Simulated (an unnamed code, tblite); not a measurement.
Species of one formula, C3H10AuP (singlet), each relaxed with PBE0-D4/def2-SVP in the unnamed code.

In the def2 sets Au takes a core potential; there is no spin–orbit coupling. The xTB rows come from tblite. B3LYP takes the VWN-RPA correlation. Correlated methods freeze 8 core orbitals; core or outer-core shells of Au are correlated, in sets that lack core-valence functions.

A: At PBE-QIDH/def2-TZVP the test of the restricted singlet for broken spin symmetry was undecided. B: At PBE-QIDH/def2-TZVP the test of the restricted singlet for broken spin symmetry was undecided.

Other spin states weren't relaxed.

A: Au(PMe2H)Me (C3H10AuP)

B: Au(PMe3)H (C3H10AuP)

Question: Estimate which lies lowest at each level, and how far above it the others are (eV).

Answer: 
```json
{"level": "GFN1-xTB", "A": "0.57", "B": "0.00"}
{"level": "GFN2-xTB", "A": "1.12", "B": "0.00"}
{"level": "HF/def2-SVP", "A": "0.35", "B": "0.00"}
{"level": "HF/def2-TZVP", "A": "0.37", "B": "0.00"}
{"level": "PBE-D4/def2-SVP", "A": "0.31", "B": "0.00"}
{"level": "PBE-D4/def2-TZVP", "A": "0.29", "B": "0.00"}
{"level": "r2SCAN-D4/def2-TZVP", "A": "0.30", "B": "0.00"}
{"level": "B3LYP-D4/def2-TZVP", "A": "0.33", "B": "0.00"}
{"level": "PBE0-D4/def2-SVP", "A": "0.33", "B": "0.00"}
{"level": "PBE0-D4/def2-TZVP", "A": "0.32", "B": "0.00"}
{"level": "CAM-B3LYP-D4/def2-TZVP", "A": "0.33", "B": "0.00"}
{"level": "PBE-QIDH/def2-TZVP", "A": "0.25", "B": "0.00"}
{"level": "MP2/def2-SVP", "A": "0.19", "B": "0.00"}
{"level": "MP2/def2-TZVP", "A": "0.14", "B": "0.00"}
{"level": "CCSD/def2-SVP", "A": "0.25", "B": "0.00"}
{"level": "CCSD(T)/def2-SVP", "A": "0.24", "B": "0.00"}
```
Point groups (tolerance 0.1 Å): A not assigned, B C3v.

Time and hardware: inputs of 15 atoms, wall time on Arm Neoverse V1. For example: PBE-D4/def2-TZVP single point in the unnamed code (2 runs), 3.2 to 3.3 s each on 4 threads; PBE0-D4/def2-TZVP single point in the unnamed code (2 runs), 3.9 to 4 s each on 4 threads; CCSD(T)/def2-SVP single point in the unnamed code (2 runs), 39 s each on 4 threads. The hosts were shared, and the unnamed code was a development build.
